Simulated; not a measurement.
Total energies of C2H7OSc (`[CH3][Sc]([CH3])[OH]`).

```xyz
11

C    -1.926    0.348   -0.240
Sc    0.215   -0.078   -0.474
C     1.441   -0.127    1.347
O     0.953   -0.411   -2.148
H    -2.241    1.256   -0.773
H    -2.564   -0.460   -0.621
H    -2.189    0.492    0.817
H     2.447    0.291    1.224
H     1.581   -1.156    1.709
H     0.955    0.424    2.165
H     1.328   -0.579   -3.007
```

Charge 0, multiplicity 1. Correlated methods include outer-core shells of Sc, which these sets cover unevenly. Scalar relativity is left out up to krypton. The geometry is a stationary point of PBE0-D4/def2-TZVP. It is one conformer, not always the lowest. Basis def2-TZVPP.

RPA on PBE orbitals: Hartree–Fock energy of these orbitals -914.48643 Eh, correlation -1.48291 Eh (frozen core).

```
functional                                       kind  energy without D4 (Eh)  D4 term (kJ/mol)
 CAM-B3LYP                     range-separated hybrid              -916.42556             -13.5
   ωB97M-V  range-separated hybrid meta-GGA with VV10              -916.34242                 –
```

Give the same for LDA (SPW92), PBE, revPBE, BLYP, r2SCAN, B97M-V, PBE0, B3LYP, r2SCANh, r2SCAN0, HSE06 (plane-wave form), BHLYP, LC-ωPBE, ωB97X-V, B2PLYP, PBE-QIDH. (An estimate is asked.)

The calculation gave: 
```json
{"functional": "LDA (SPW92)", "kind": "LDA", "energy without D4 (Eh)": "-913.20843", "D4 term (kJ/mol)": "–"}
{"functional": "PBE", "kind": "GGA", "energy without D4 (Eh)": "-916.04900", "D4 term (kJ/mol)": "-15.3"}
{"functional": "revPBE", "kind": "GGA", "energy without D4 (Eh)": "-916.32141", "D4 term (kJ/mol)": "-44.1"}
{"functional": "BLYP", "kind": "GGA", "energy without D4 (Eh)": "-916.42663", "D4 term (kJ/mol)": "-32.7"}
{"functional": "r2SCAN", "kind": "meta-GGA", "energy without D4 (Eh)": "-916.34657", "D4 term (kJ/mol)": "-4.1"}
{"functional": "B97M-V", "kind": "meta-GGA with VV10", "energy without D4 (Eh)": "-916.25209", "D4 term (kJ/mol)": "–"}
{"functional": "PBE0", "kind": "global hybrid, 25 % exact exchange", "energy without D4 (Eh)": "-916.09324", "D4 term (kJ/mol)": "-13.1"}
{"functional": "B3LYP", "kind": "global hybrid, 20 %", "energy without D4 (Eh)": "-916.49841", "D4 term (kJ/mol)": "-24.5"}
{"functional": "r2SCANh", "kind": "meta-GGA hybrid, 10 %", "energy without D4 (Eh)": "-916.33165", "D4 term (kJ/mol)": "-4.3"}
{"functional": "r2SCAN0", "kind": "meta-GGA hybrid, 25 %", "energy without D4 (Eh)": "-916.31114", "D4 term (kJ/mol)": "-4.8"}
{"functional": "HSE06 (plane-wave form)", "kind": "screened hybrid", "energy without D4 (Eh)": "-916.07592", "D4 term (kJ/mol)": "-12.4"}
{"functional": "BHLYP", "kind": "global hybrid, 50 %", "energy without D4 (Eh)": "-916.36268", "D4 term (kJ/mol)": "-19.8"}
{"functional": "LC-ωPBE", "kind": "long-range corrected hybrid", "energy without D4 (Eh)": "-916.20795", "D4 term (kJ/mol)": "–"}
{"functional": "ωB97X-V", "kind": "range-separated hybrid GGA with VV10", "energy without D4 (Eh)": "-916.30963", "D4 term (kJ/mol)": "–"}
{"functional": "B2PLYP", "kind": "double hybrid", "energy without D4 (Eh)": "-916.17973", "D4 term (kJ/mol)": "–"}
{"functional": "PBE-QIDH", "kind": "double hybrid", "energy without D4 (Eh)": "-915.96345", "D4 term (kJ/mol)": "–"}
```

B3LYP takes the VWN-RPA correlation (the form of Gaussian; ORCA's B3LYP/G). HSE06 is the plane-wave form, built on full-range PBE exchange. The double hybrids freeze the cores in their second-order part.

LC-ωPBE has ω = 0.4 bohr⁻¹.

Wall-clock times of runs on this molecule (11 atoms): LC-wPBE/def2-TZVPP single point, 2.5 s; PBE0-D4/def2-TZVPP single point, 2.6 s; B97M-V/def2-TZVPP single point, 7.5 s; wB97M-V/def2-TZVPP single point, 12 s; PBE0-D4/def2-TZVP relaxation, 23 s; PBE0-D4/def2-TZVP vibrational analysis, 1.8 min. They ran on 4 threads of Arm Neoverse V2. The hosts were shared with other jobs. The program was a development build.
